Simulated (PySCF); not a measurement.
PySCF input:

```python
from pyscf import gto, scf, dft

mol = gto.M(
    atom='''
    O    -0.70516248    1.05974816    0.69267031
    S    -0.21511950    0.12540794   -0.34756975
    O    -0.57881428   -1.28730680   -0.03594531
    O     1.51914646    0.05716093   -0.04023071
    H     1.56055445   -0.64334528    0.62916180
    ''',
    basis='def2-tzvpd',
    charge=-1,
    spin=0,
    verbose=4,
)

mf = scf.RHF(mol).density_fit(auxbasis='def2-universal-jkfit')
mf.conv_tol = 1e-9
mf.max_cycle = 100
mf.max_memory = 1500
mf.kernel()
if not mf.converged:
    mf = mf.newton()
    mf.kernel(mf.make_rdm1())
mf.analyze()
```

Question: Predict the final energy.

Answer: -622.82612 Eh (HF/def2-TZVPD).

It need not be the lowest isomer of its formula.
